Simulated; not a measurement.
The numbers below are computed, except where a source is named.
All-electron atom: Mt I in [Rn] 5f14 6d7 7s2 (a chosen configuration; the ground configuration is not known). Level of theory: scalar-relativistic Kohn-Sham, SCAN, spin-polarised, spherical densities, finite nucleus; open shells are filled with parallel spins first (spin-orbit coupling, left out, can overturn this in heavy ions); meta-GGA in the generalised Kohn-Sham scheme; Fermi nuclear charge, rms radius 6.02 fm (estimated from 0.836 A^(1/3) + 0.57 fm) (a radial shooting solver on a logarithmic mesh with Libxc functionals).

Unscreened Slater integrals over Kohn-Sham orbitals (hartree). They are taken over the spin-up orbitals.

integral,value
"F0(6d,6d)",0.46202
"F2(6d,6d)",0.24025
"F4(6d,6d)",0.15862
"F0(6d,7s)",0.37840
"G2(6d,7s)",0.13762
"F0(6d,5f)",0.58929
"F2(6d,5f)",0.16584
"F4(6d,5f)",0.081045
"G1(6d,5f)",0.058916
"G3(6d,5f)",0.051234
"G5(6d,5f)",0.040822
"F0(7s,7s)",0.33653
"F0(7s,5f)",0.43200
"G3(7s,5f)",0.017103
"F0(5f,5f)",1.1645
"F2(5f,5f)",0.59084
"F4(5f,5f)",0.39260
"F6(5f,5f)",0.29121

Derived for the open shells (J is the average intra-shell exchange parameter used in DFT+U). 6d: Racah B = F2/49 - 5 F4/441 = 0.003105 hartree, C = 35 F4/441 = 0.01259 hartree, C/B = 4.05, F4/F2 = 0.660, J = (F2 + F4)/14 = 0.02849 hartree.

Cost: the calculation behind this needed 0.25 s of wall time on one thread (processor not recorded).
